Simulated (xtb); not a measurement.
H8Al2N2, singlet, geometry from GFN2-xTB (such geometries of metal compounds can be far from the true shape); GFN2-xTB with GBSA(chcl3) (xtb).

Input for xtb:
```
$ xtb mol.xyz --gfn 2 --gbsa chcl3 --json

# file mol.xyz
12

Al     1.39949262    -0.05426452    -0.08274767
Al    -1.40111395     0.05296653    -0.04945354
N      0.05337804     1.37265643     0.06906683
H      0.07660763     2.17480882    -0.56043430
H      0.07974619     1.76790285     1.01410143
H      2.23319363    -0.07263054     1.22511740
H      2.02818604    -0.09276494    -1.49292128
N     -0.05133783    -1.37102310     0.09728935
H     -0.08980404    -2.18537348    -0.51558383
H     -0.05442858    -1.74763430     1.05026356
H     -2.20249696     0.09720542     1.27784972
H     -2.06420809     0.06392672    -1.44427014
```

Output, abridged:

```
   ID    Z sym.   atoms
    1   13 Al     1, 2
    2    7 N      3, 8
    3    1 H      4-7, 9-12

           -------------------------------------------------
          |                Calculation Setup                |
           -------------------------------------------------

           -------------------------------------------------
          |                 G F N 2 - x T B                 |
           -------------------------------------------------

      * Solvation model:               GBSA
        Solvent                        chcl3
        Parameter file                 internal GFN2-xTB/GBSA
        Dielectric constant                4.8100E+00
        Reference state                gsolv [1 M gas/solution]
        Free energy shift                  4.1068E-03 Eh       2.5771E+00 kcal/mol
        Temperature                        2.9815E+02 K
        Density                            1.4900E+00 kg/L
        Solvent mass                       1.1938E+02 g/mol
        Interaction kernel             Still
        Born radius scaling (c1)           1.3539E+00
        Born radii integrator          GBOBC
        Born offset                        1.4626E-02 a0       2.7639E-02 AA
        H-bond correction              false
        Ion screening                  false
        Surface tension                    1.0000E-05 Eh       1.5569E+01 dyn/cm
        Grid points                               230 per atom

          ...................................................
          :                      SETUP                      :
          :.................................................:
          :  # basis functions                  36          :
          :  # atomic orbitals                  34          :
          :  # shells                           18          :
          :  # electrons                        24          :
          :  max. iterations                   250          :
          :  Hamiltonian                  GFN2-xTB          :
          :  restarted?                      false          :
          :  GBSA solvation                   true          :
          :  PC potential                    false          :
          :  electronic temp.          300.0000000     K    :
          :  accuracy                    1.0000000          :
          :  -> integral cutoff          0.2500000E+02      :
          :  -> integral neglect         0.1000000E-07      :
[...]
         :: total energy             -12.175305862878 Eh    ::
[...]
    10   1 H        0.861     0.216     1.027     1.587
    11   1 H        0.880    -0.217    12.223     5.473
    12   1 H        0.882    -0.200    10.884     5.164

 Mol. C6AA /au·bohr⁶  :       2235.335437
 Mol. C8AA /au·bohr⁸  :      88787.511277
 Mol. α(0) /au        :         83.240976

Wiberg/Mayer (AO) data.
largest (>0.10) Wiberg bond orders for each atom

 ---------------------------------------------------------------------------
     #   Z sym  total        # sym  WBO       # sym  WBO       # sym  WBO
 ---------------------------------------------------------------------------
     1  13 Al   3.445 --     7 H    0.865     6 H    0.861     8 N    0.727
                             3 N    0.727     2 Al   0.136
     2  13 Al   3.445 --    12 H    0.865    11 H    0.861     3 N    0.727
                             8 N    0.727     1 Al   0.136
     3   7 N    3.359 --     4 H    0.902     5 H    0.880     2 Al   0.727
                             1 Al   0.727
     4   1 H    0.959 --     3 N    0.902
     5   1 H    0.953 --     3 N    0.880
     6   1 H    0.953 --     1 Al   0.861
     7   1 H    0.960 --     1 Al   0.865
     8   7 N    3.359 --     9 H    0.902    10 H    0.880     1 Al   0.727
                             2 Al   0.727
     9   1 H    0.959 --     8 N    0.902
    10   1 H    0.953 --     8 N    0.880
    11   1 H    0.953 --     2 Al   0.861
    12   1 H    0.960 --     2 Al   0.865
 ---------------------------------------------------------------------------

Topologies differ in total number of bonds
Writing topology from bond orders to xtbtopo.mol

molecular dipole:
                 x           y           z       tot (Debye)
 q only:        0.004       0.003       0.310
   full:        0.005       0.004       0.386       0.981
molecular quadrupole (traceless):
                xx          xy          yy          xz          yz          zz
 q only:      -10.085       0.870      12.654       0.084      -0.160      -2.570
  q+dip:      -13.799       1.100      14.941       0.144      -0.171      -1.143
   full:      -11.752       1.169      18.806       0.046      -0.268      -7.055

           -------------------------------------------------
          | TOTAL ENERGY              -12.175305862878 Eh   |
          | GRADIENT NORM               0.007929636216 Eh/α |
          | HOMO-LUMO GAP               5.839747776459 eV   |
           -------------------------------------------------

normal termination of xtb
```
